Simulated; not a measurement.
A set of 12 reactions (group exchange), with CCSD(T)/CBS values in kJ/mol:

| reaction | ΔE |
| --- | --- |
| `O[B-]1(Cl)OC(C(F)(F)F)=CC(C(F)(F)F)=[O+]1` + CH₄ → `C[B-]1(O)OC(C(F)(F)F)=CC(C(F)(F)F)=[O+]1` + HCl | 92.6 |
| `CO[SiH](N)Cl` + `C=CCCO` → `C=C[Si](N)(Cl)OC` + `CCO` | -40.1 |
| `CC[SiH2][SnH3]` + `CF` → `FC[SiH2][SnH3]` + `CC` | 14.2 |
| `C[CH2][Zn][SH]` + BH₃ → `[BH2][Zn][CH2]C` + H₂S | 127.8 |
| `C[CH2][Ga]([OH])[F]` + `SBCl` → `CCB(S)Cl` + `[OH][GaH][F]` | -9.2 |
| `CCCBS` + `CCC#CCC` → `CCBS` + `CCC#CCCC` | 0.4 |
| `[AlH2][NH][Si]1(Cl)CO1` + `CCN` → `N[Si]1(Cl)CO1` + `CC[NH][AlH2]` | 7.1 |
| `CC[SiH2][SnH3]` + `OCCCF` → `F[SiH2][SnH3]` + `CCCCCO` | -164.2 |
| `C[Si](C)(F)BF` + `N#CN` → `N#CBF` + `C[Si](C)(N)F` | -199.8 |
| `N#CCCO` + `CCC#N` → `N#CCCCCC#N` + H₂O | -56.2 |
| `[F][AlH][GeH3]` + `F[SiH3]` → `F[SiH2][AlH][GeH3]` + H–F | 194.1 |
| `O[SiH](Cl)CCl` + `C#C[SiH](Cl)OC` → `CO[Si@H](Cl)[Si@H](O)Cl` + `C#CCCl` | 87.4 |

Program: an electronic-structure code. Geometries: PBE0-D4/def2-TZVP. ΔE: electronic, gas phase. CBS: MP2 limit from def2 TZ/QZ plus the TZ coupled-cluster correction, frozen cores. This one scheme is used for every species. DFT in def2-TZVPP. def2 core potentials past Kr. For Ga, Ge, Sn outer-core shells are correlated without core-valence functions, which leaves a few kJ/mol of doubt a bond. Scalar relativity is left out up to krypton. Each species was taken in one conformer, which may not be the lowest.

(1) Give the mean, mean absolute and largest difference (level minus CCSD(T)/CBS, kJ/mol) for: r2SCAN-D4, PBE0-D4, ωB97X-V, ωB97M-V, PBE, r2SCAN, PBE0, HF/def2-TZVPP, CCSD/def2-TZVPP, CCSD(T)/def2-TZVPP, MP2/def2-QZVPP, SCS-MP2/def2-QZVPP, HF/CBS(def2), CCSD/CBS(def2). (Estimate.)

The largest T1 diagnostic in the set is 0.015, for `O[B-]1(Cl)OC(C(F)(F)F)=CC(C(F)(F)F)=[O+]1` (customary mark 0.02).

CCSD(T)/CBS is a level of theory with its own doubt, and the functionals carry their triple-zeta basis error, so these figures describe this set and don't rank the functionals.

Answers

(1) The calculation gave: 
```
             level  mean  mean absolute  largest
         r2SCAN-D4   1.5            5.4     14.4
           PBE0-D4   0.2            8.7     26.2
           ωB97X-V   1.4            5.6     16.4
           ωB97M-V   1.0            3.9      8.6
               PBE   0.4           12.2     34.1
            r2SCAN   1.9            5.8     14.5
              PBE0   0.8            9.4     26.9
     HF/def2-TZVPP   5.1            8.0     26.4
   CCSD/def2-TZVPP   0.2            2.3      6.9
CCSD(T)/def2-TZVPP   0.0            2.0     -5.2
    MP2/def2-QZVPP   0.5            4.7     10.9
SCS-MP2/def2-QZVPP   1.2            3.8     14.8
      HF/CBS(def2)   5.0            8.7     27.0
    CCSD/CBS(def2)   0.2            0.9      2.9
```

Wall-clock times of runs on species here (2 to 21 atoms): PBE0-D4/def2-TZVPP single point (47 runs), 0.15 to 14 s each on 2 to 11 threads, plus one NVIDIA H100 GPU for 11 of the runs; wB97X-V/def2-TZVPP single point (47 runs), 0.4 to 16 s each on 2 to 11 threads, plus one NVIDIA H100 GPU for 11 of the runs; MP2/def2-QZVPP single point (32 runs), 3.3 to 47 s each on 2 to 11 threads, plus one NVIDIA H100 GPU for 11 of the runs; PBE0-D4/def2-TZVP vibrational analysis (30 runs), 0.8 s to 7.7 min each on 2 to 4 threads, plus one NVIDIA H100 GPU for 2 of the runs. They ran on various AMD EPYC, Arm Neoverse and Intel Xeon processors (where recorded). Some hosts and some GPUs were shared, so the times are rough. The program was a development build.
